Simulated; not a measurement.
Reactions of C$_{2}$H$_{7}$B$_{2}$F (`BC(B)(C)F`).

Computed with an electronic-structure code on PBE0-D4/def2-TZVP structures; ΔE is electronic, products minus reactants. CCSD(T)/CBS is the MP2 limit (def2-TZVPP, def2-QZVPP) plus CCSD(T) − MP2 in def2-TZVPP, frozen cores. This one scheme is used for every species, atoms too. Open shells (•) are unrestricted, without spin–orbit coupling. Spin–orbit coupling would lower the free atoms: a little for B, C, F. Bonds to As, Ga, Ge are less sure, by a few kJ/mol each and by 10 to 20 or more in all where they break to atoms, as the def2 sets lack core-valence functions. Scalar relativity is left out up to krypton. Each species was taken in one conformer, which may not be the lowest. Close contacts that the SMILES don't draw, and that count in the energies: S···B 2.13 Å in `BC(C)=S`.

(1) Order these by ΔE at CCSD(T)/CBS, lowest first. (An estimate is asked.)
A. `BC(B)(C)F` → 2 B• + 2 C• + F• + 7 H•
B. `BC(B)(C)F` → `BCB(C)F`
C. `BC(B)(C)F` + `C=C1C[SiH2]1` → `B[SiH]1CC1=C` + `BC(C)F`
D. `BC(B)(C)F` + `CN[SiH2]Cl` → `BN(C)[SiH2]Cl` + `BC(C)F`
E. `BC(B)(C)F` + `[SiH3][AsH2]` → `B[AsH2]` + `BC(C)(F)[SiH3]`
F. `BC(B)(C)F` + `[SH][GaH][Cl]` → `B[S][GaH][Cl]` + `BC(C)F`
G. `BC(B)(C)F` + `[SiH3][SiH2][GeH3]` → `B[SiH2][GeH3]` + `BC(C)(F)[SiH3]`
H. `BC(B)(C)F` + `CC([SiH3])=S` → `BC(C)=S` + `BC(C)(F)[SiH3]`

Largest T1 diagnostic: 0.019, for `BC(C)=S`.

Results:

(1) B (-312.7 kJ/mol), D (-137.2 kJ/mol), F (-84.5 kJ/mol), H (-33.4 kJ/mol), C (+5.7 kJ/mol), E (+17.2 kJ/mol), G (+33.5 kJ/mol), A (+4413.7 kJ/mol).

Wall-clock times of runs on species here (5 to 13 atoms): PBE0-D4/def2-TZVPP single point (16 runs), 1.2 to 7 s each; MP2/def2-QZVPP single point (15 runs), 6.5 to 39 s each; PBE0-D4/def2-TZVP relaxation (16 runs), 5.5 to 44 s each; PBE0-D4/def2-TZVP vibrational analysis (13 runs), 31 s to 3.8 min each. They ran on 2 to 4 threads of various AMD EPYC, Arm Neoverse and Intel Xeon processors (where recorded). Some hosts were shared with other jobs. The program was a development build.
